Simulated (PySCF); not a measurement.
H6Al2O4, singlet, at the geometry of the source list. Base run: DF-TPSS/def2-SVP (PySCF).

PySCF was given this input:
```python
from pyscf import gto, scf, dft

mol = gto.Mole()
mol.atom = '''
    Al    1.266300   -0.061900   -0.022200
    Al   -1.271500    0.060800    0.027000
    H    -0.057300    1.227500    0.023900
    O     2.015800   -0.002900    1.430800
    H     2.377700    0.039300    2.300900
    O     1.953600    0.017400   -1.505100
    H     2.259000    0.035900   -2.398000
    H     0.053000   -1.223800   -0.006600
    O    -1.977700   -0.035400    1.499800
    H    -2.267600   -0.076500    2.397300
    O    -2.010000    0.016000   -1.432300
    H    -2.341300    0.003600   -2.315500
'''
mol.basis = 'def2-svp'
mol.charge = 0
mol.spin = 0
mol.verbose = 4
mol.build()

mf = dft.RKS(mol)
mf.xc = 'tpss'
mf = mf.density_fit(auxbasis='def2-universal-jkfit')
mf.kernel()
mf.analyze()
```

Each row names what was changed in the base input (with any setting that the change needs).

```tsv
change	ΔE vs base (µEh)	SCF cycles	outcome
base	0.0	11	converged
init_guess = vsap	0.0	11	converged
conv_tol = 1e-12	0.0	16	converged
solver = newton	0.0	-	converged
diis = off (with mf.max_cycle = 100)	-	100	not converged
init_guess = 1e	0.0	13	converged
level_shift = 1.0 (with mf.max_cycle = 100)	0.0	33	converged
solver = newton; init_guess = 1e	0.0	-	converged
diis_space = 4	0.0	12	converged
diis = off; damp = 0.6 (with mf.diis_start_cycle = 200; with mf.max_cycle = 150)	0.0	17	converged
DIIS = ADIIS	0.0	18	converged
conv_tol = 1e-6	0.0	8	converged
conv_tol = 1e-7	0.0	9	converged
```
